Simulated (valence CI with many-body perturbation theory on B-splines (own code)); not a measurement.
Which ion has this spectrum?

A relativistic CI+MBPT calculation for an atom or ion with 13 electrons gives these levels (× 10³ cm⁻¹):

| J | Parity | E | g |
| --- | --- | --- | --- |
| 1/2 | odd | 0.00 | 0.62 |
| 1/2 | even | 2453.7 | 1.99 |
| 3/2 | odd | 17010 | 1.30 |
| 3/2 | even | 19038 | 1.57 |
| 5/2 | even | 19279 | 1.30 |
| 3/2 | even | 19452 | 0.96 |
| 1/2 | even | 19663 | 1.30 |
| 3/2 | even | 20066 | 0.84 |
| 3/2 | odd | 21664 | 0.58 |
| 5/2 | odd | 21924 | 0.99 |
| 3/2 | odd | 21957 | 1.16 |
| 1/2 | odd | 22303 | 0.41 |
| 3/2 | odd | 22497 | 1.25 |
| 5/2 | even | 23152 | 1.17 |

The energies are calculated, and their last digits are not significant.

Problem. Which is it?
A. Db92+
B. Sg93+
C. Lr90+
D. Bh94+

Solution. A. Db92+, ground level (3s^2 3p1/2) J=1/2.

Time and hardware: the calculation behind this needed 81 s (wall time) on one thread of Intel Xeon Platinum 8559C (Emerald Rapids). The host was shared with other jobs.
